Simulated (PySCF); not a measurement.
## The 38-electron isoelectronic series, non-relativistic

Calculated with PySCF 2.14 from differences of total energies of unrestricted determinants, without spin-orbit coupling. Each ion has its own even-tempered basis scaled to its charge (17s11p8d4f3g for the first); frozen: [Ar] 3d10. Ionisation energies in eV.

```json
{"ion": "Cf⁶⁰⁺", "configuration": "[Kr] 4d2 (3F)", "UHF": "3843.6", "LDA": "3845.6", "PBE": "3845.8", "PBE0": "3845.7", "r2SCAN": "3845.3", "MP2 (outer shells)": "3842.7", "NIST (with spin-orbit, Breit and QED)": "3915 ± 10 (t)"}
{"ion": "Es⁶¹⁺", "configuration": "[Kr] 4d2 (3F)", "UHF": "3960.2", "LDA": "3962.1", "PBE": "3962.3", "PBE0": "3962.2", "r2SCAN": "3961.9", "MP2 (outer shells)": "3959.2", "NIST (with spin-orbit, Breit and QED)": "4038 ± 12 (t)"}
{"ion": "Fm⁶²⁺", "configuration": "[Kr] 4d2 (3F)", "UHF": "4078.5", "LDA": "4080.5", "PBE": "4080.7", "PBE0": "4080.6", "r2SCAN": "4080.2", "MP2 (outer shells)": "4077.5", "NIST (with spin-orbit, Breit and QED)": "4160 ± 15 (t)"}
{"ion": "No⁶⁴⁺", "configuration": "[Kr] 4d2 (3F)", "UHF": "4320.4", "LDA": "4322.4", "PBE": "4322.6", "PBE0": "4322.5", "r2SCAN": "4322.1", "MP2 (outer shells)": "4319.3", "NIST (with spin-orbit, Breit and QED)": "4413 ± 24 (t)"}
{"ion": "Rf⁶⁶⁺", "configuration": "[Kr] 4d2 (3F)", "UHF": "4568.4", "LDA": "4570.4", "PBE": "4570.7", "PBE0": "4570.6", "r2SCAN": "4570.2", "MP2 (outer shells)": "4567.3", "NIST (with spin-orbit, Breit and QED)": "4670 ± 40 (t)"}
{"ion": "Sg⁶⁸⁺", "configuration": "[Kr] 4d2 (3F)", "UHF": "4823.8", "LDA": "4825.9", "PBE": "4826.1", "PBE0": "4826.0", "r2SCAN": "4825.6", "MP2 (outer shells)": "4822.7", "NIST (with spin-orbit, Breit and QED)": "4940 ± 50 (t)"}
{"ion": "Hs⁷⁰⁺", "configuration": "[Kr] 4d2 (3F)", "UHF": "5085.9", "LDA": "5088.0", "PBE": "5088.2", "PBE0": "5088.1", "r2SCAN": "5087.7", "MP2 (outer shells)": "5084.8", "NIST (with spin-orbit, Breit and QED)": "5220 ± 60 (t)"}
{"ion": "Ds⁷²⁺", "configuration": "[Kr] 4d2 (3F)", "UHF": "5354.7", "LDA": "5356.8", "PBE": "5357.0", "PBE0": "5356.9", "r2SCAN": "5356.5", "MP2 (outer shells)": "5353.5", "NIST (with spin-orbit, Breit and QED)": "5500 ± 70 (t)"}
```

Each ion has its own basis, which adds noise of up to about 0.1 % along the series.

NIST values marked (s) are semi-empirical, (t) theoretical. Open shells are high-spin determinants of the terms that Hund's rules give.

All relativistic terms are absent from the calculated values; where these lie close to NIST, scalar and spin-orbit shifts of opposite sign can cancel.
